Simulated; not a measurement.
Coulomb parameter of the 5f shell of the uranium ion U3+ in the model configuration [Rn] 5f2 7s1, as a second difference U = [E(n + 0.25) + E(n - 0.25) - 2 E(n)] / (0.25)^2 with all orbitals relaxed. "Bare": the charge of the atom changes with n. "Screened": the 7s shell takes up the change at fixed total charge, which measures U(5f,5f) + U(7s,7s) - 2 U(5f,7s). Calculated with a radial shooting solver on a logarithmic mesh with Libxc functionals: scalar-relativistic Kohn-Sham, PBEsol, spin-unpolarised, spherical densities, point nucleus.

| case | configuration | E - E(n) (eV) |
|---|---|---|
| start | [Rn] 5f2 7s1 | 0.000 |
| bare +0.25 | [Rn] 5f2.25 7s1 | -7.362 |
| bare -0.25 | [Rn] 5f1.75 7s1 | 8.238 |
| screened +0.25 | [Rn] 5f2.25 7s0.75 | -1.766 |
| screened -0.25 | [Rn] 5f1.75 7s1.25 | 1.994 |

U(bare) = 14.022 eV, U(screened by 7s) = 3.658 eV, against the Slater integral F0(5f,5f) = 18.441 eV with frozen orbitals.

Run times: 5 timed runs behind this took 0.21 s of wall time each, on one thread (processor not recorded).
